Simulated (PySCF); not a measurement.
C₂H₅AlFN (SMILES CC#N.[F][AlH2]), singlet, geometry from GFN2-xTB (such geometries of metal compounds can be far from the true shape).

Here is a job for PySCF.
```python
from pyscf import gto, scf, dft, tdscf

mol = gto.M(
    atom='''
Al   -1.075807   -0.028832   -1.182424
H    -1.329015   -1.250406   -2.079200
H    -2.227025    0.595130   -0.352749
F     0.081249    1.054930   -1.686691
C     1.405170   -0.097168    2.416501
C     0.615645   -0.441540    1.285086
N    -0.019462   -0.745248    0.380274
H     1.134322    0.905619    2.747513
H     2.459822   -0.113051    2.141100
H     1.227487   -0.807864    3.223631
''',
    basis='6-31g',
    charge=0,
    spin=0,
    verbose=4,
)

mf = dft.RKS(mol)
mf.xc = 'camb3lyp'
mf.kernel()
td = mf.TDA()
td.nstates = 5
td.singlet = False
td.kernel()
td.analyze()
```

**Question.** What HOMO energy does CAMB3LYP/6-31G, TDA triplets run with PySCF give?

**Answer.** -8.65 eV

**Question.** What HOMO-LUMO gap does CAMB3LYP/6-31G, TDA triplets give?

**Answer.** 8.91 eV

**Question.** Predict the excitation energies found from CAMB3LYP/6-31G, TDA triplets.

**Answer.** 5.84, 6.04, 6.61, 7.06, 7.16 eV

**Question.** Estimate the number of basis functions that CAMB3LYP/6-31G, TDA triplets returns for this input.

**Answer.** 59

**Question.** What is the computed total energy (CAMB3LYP/6-31G, TDA triplets)?

**Answer.** -476.108518 Ha
